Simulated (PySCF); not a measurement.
# Electron correlation in Rf⁷⁵⁺ (rutherfordium, charge +75)

[Ar] 3d10 4s1, 2S determinant. All numbers are calculated (PySCF 2.14, the spin-free X2C one-electron Hamiltonian (Gaussian nucleus), in an uncontracted even-tempered set (17 s from 14 bohr⁻², ratio 2.5; 14 p from 19 bohr⁻², ratio 2.5; 7 d from 33 bohr⁻², ratio 2.5; 4 f from 81 bohr⁻², ratio 2.7; 4 g from 120 bohr⁻², ratio 2.7)). Frozen: [Ne]; 19 electrons correlated; the 26 highest virtual orbitals of each spin left out.

MP2 pair energies summed by pair of shells (mhartree):

```tsv
pair	energy	share (%)
3d-3d	-432.55	47.1
3p-3d	-238.24	25.9
3p-3p	-72.94	7.9
3d-4s	-59.23	6.4
3s-3d	-56.28	6.1
3s-3p	-33.18	3.6
3p-4s	-18.04	2.0
3s-3s	-5.38	0.6
3s-4s	-2.61	0.3
```

Total MP2 correlation energy: -918.45 mhartree.

At this charge the one-electron X2C treatment keeps the bare 1/r₁₂, with no two-electron picture change or Breit term. The effect here is smaller than on the frozen 1s shell; and a scalar Hamiltonian misses the large spin-orbit splitting of the p shells, which matters for ns² → np² pairs.
